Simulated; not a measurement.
A geometry optimisation was started from the structure below. F3H5Si3 (intended: SMILES F[SiH2][Si](F)(F)[SiH3]), force-field geometry of the drawing.

```xyz
11

F     -1.7684    -1.7049    -0.9398
Si    -1.8159    -0.3654     0.0832
Si    -0.0054     0.8939    -0.2614
F     -0.0450     2.2313     0.7645
F      0.0235     1.4129    -1.8654
Si     1.8195    -0.3194     0.1635
H     -1.8339    -0.8172     1.4823
H     -3.0233     0.4256    -0.1967
H      1.8450    -1.4867    -0.7301
H      3.0176     0.5025    -0.0620
H      1.7864    -0.7725     1.5619
```
Charge 0, spin multiplicity 1.

**Question.** What does the optimisation end at, by PBE0/def2-TZVP, restricted?

**Answer.** After 16 energy evaluations the energy has fallen by 56.4 kJ/mol and the intended bonds are there. The end point (C1): minimum.

Final geometry:
```xyz
11

F     -1.8993    -1.7425    -0.6959
Si    -2.0116    -0.3453     0.0890
Si     0.0081     0.8408    -0.2285
F     -0.0454     2.0979     0.7626
F      0.0166     1.4401    -1.7118
Si     2.0212    -0.3234     0.1172
H     -2.2193    -0.6456     1.5289
H     -3.1811     0.3989    -0.4432
H      2.1111    -1.4402    -0.8586
H      3.1759     0.5958    -0.0571
H      2.0240    -0.8765     1.4973
```

Bonds are judged by distance (1.2 times the sum of covalent radii, 1.32 for bridging hydrogen, 1.5 where pieces are held stiffly; atoms across a flat four-ring of two O, N, S or halogen bridges, and doubly bridged s-block atoms, are not joined).
